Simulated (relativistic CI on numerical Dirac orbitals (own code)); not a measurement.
# Line list: Electric-dipole lines, No⁶⁷⁺

Computed by Dirac-Coulomb-Breit CI, separate exchange-only KLI orbitals for each configuration, model QED (radiative potential, 1s self-energy scaled to tabulated hydrogen-like ionisation energies), unscaled Slater integrals (own radial code, finite nucleus).

Configuration list (outside the closed core [Ar] 3d10): 4s2.4p5, 4s2.4p4.4d, 4s.4p6, 4s2.4p4.4f, 4s.4p5.4d, 4s.4p5.4f, 4s2.4p3.4d.4f, 4s.4p4.4d2, 4p6.4d, 4p6.4f, 4s.4p4.4f2, 4s2.4p4.5s, 4p5.4d.4f, 4s2.4p3.4f.5s, 4s2.4p4.5p, 4s.4p4.4d.5s, 4p6.5s, 4s2.4p4.5d, 4s.4p5.5s, 4s2.4p4.5f, 4s2.4p4.5g, 4s.4p5.5p, 4p5.4f.5s, 4s.4p5.5d, 4s2.4p4.6s, 4s.4p5.5f, 4s2.4p4.6p, 4s2.4p3.4d2, 4s2.4p2.4d3, 4s2.4p2.4d2.4f, 4s.4p3.4d3, 4s.4p3.4d2.4f, 4s2.4p2.4d2.5s, 4p5.4d2, 4p4.4d3, 4p4.4d2.4f, 4p4.4d2.5s, 4p5.4d.5s, 4p4.4d.4f.5s, 4p4.4d.5s2, 4s2.4p3.5s2, 4s2.4p2.4d.5s2, 4s2.4p2.4f.5s2, 4s.4p3.4d.5s2, 4s.4p3.4f.5s2. Double excitations out of closed p, d and f shells are left out; levels of such configurations are missing from the list, as are those of other unlisted configurations, and high levels can miss mixing partners. These lack a partner that the ground configuration has and come out too high: 4s2.4p4.5p, 4s2.4p4.5d, 4s.4p5.5s, 4s2.4p4.5f, 4s2.4p4.5g.

```csv
λ vac (nm),Lower,Upper,A (s⁻¹),E lower (eV),E upper (eV)
1.4770,4s2.4p4.4d 2D_3/2 [6],4s2.4p3.4d2 2D°_3/2 [186],2.96e+13,275.06,1114.48
1.4774,4s2.4p4.4d 4D_5/2 [3],4s2.4p3.4d2 4D°_3/2 [173],2.00e+13,259.11,1098.30
1.4784,4s2.4p4.4d 2F_7/2 [5],4s2.4p3.4d2 2D°_5/2 [177],2.25e+13,261.05,1099.69
1.4819,4s2.4p4.4d 4F_9/2 [8],4s2.4p3.4d2 4D°_7/2 [226],2.32e+13,360.74,1197.39
1.4833,4s2.4p4.4d 2F_7/2 [5],4s2.4p3.4d2 2F°_7/2 [171],1.74e+13,261.05,1096.92
1.4866,4s2.4p4.4d 2F_7/2 [7],4s2.4p3.4d2 4P°_5/2 [222],2.27e+13,359.26,1193.29
1.4869,4s2.4p4.4d 4D_5/2 [3],4s2.4p3.4d2 2D°_5/2 [165],1.07e+13,259.11,1092.98
1.4904,4s2.4p4.4d 4F_9/2 [8],4s2.4p3.4d2 2G°_9/2 [221],1.07e+13,360.74,1192.65
1.4935,4s2.4p4.4d 2D_5/2 [10],4s2.4p3.4d2 2F°_5/2 [238],2.09e+13,381.67,1211.81
1.4938,4s2.4p4.4d 2D_5/2 [10],4s2.4p3.4d2 2F°_7/2 [237],1.78e+13,381.67,1211.64
1.4944,4s2.4p5 2P°_3/2 [1],4s2.4p4.4d 2P_1/2 [63],2.80e+13,0.00,829.68
1.4967,4s2.4p4.4d 2F_7/2 [7],4s2.4p3.4d2 4F°_7/2 [218],1.40e+13,359.26,1187.65
1.4968,4s2.4p4.4d 4F_9/2 [8],4s2.4p3.4d2 4G°_11/2 [219],1.63e+13,360.74,1189.07
1.4976,4s2.4p4.4d 2F_7/2 [7],4s2.4p3.4d2 2G°_9/2 [217],1.20e+13,359.26,1187.12
1.4984,4s2.4p5 2P°_3/2 [1],4s2.4p4.4d 2P_3/2 [62],1.69e+13,0.00,827.44
1.5015,4s2.4p5 2P°_3/2 [1],4s2.4p4.4d 2D_5/2 [61],1.72e+13,0.00,825.71
2.9085,4s2.4p4.4d 2F_7/2 [5],4s2.4p4.4f 2G°_9/2 [38],3.92e+12,261.05,687.33
2.9620,4s2.4p4.4d 4D_5/2 [3],4s2.4p4.4f 4F°_7/2 [37],2.33e+12,259.11,677.70
3.1317,4s2.4p5 2P°_3/2 [1],4s2.4p4.4d 2D_5/2 [12],2.93e+12,0.00,395.90
3.2203,4s2.4p4.4d 2D_5/2 [12],4s2.4p3.4d2 2F°_7/2 [54],3.64e+12,395.90,780.91
```

Terms are leading LS components. Brackets give the number of a level in order of energy, since labels repeat. The list gives strong lines, with weight on those to low levels, without lines whose two gauges differ by over a factor of 2.5, among the lowest 400 of 9441 levels, so that lines to higher ones, which can be the strongest, are missing. Levels whose partners in the same complex of configurations lie outside the list can be far off, and so can their lines. Rates are taken at the computed energies, electric ones in the length gauge.

At this charge energies of transitions that change n are usually good to better than 1 %, and those within a shell (Δn = 0) to a few per cent.

LS names give the leading component of a level, which can be under half, so a name can repeat, a term be missing and a line seem to break the LS rules.

Cost: the calculation behind this took 18 s of wall time on one thread of Arm Neoverse V1. The host was shared with other jobs.
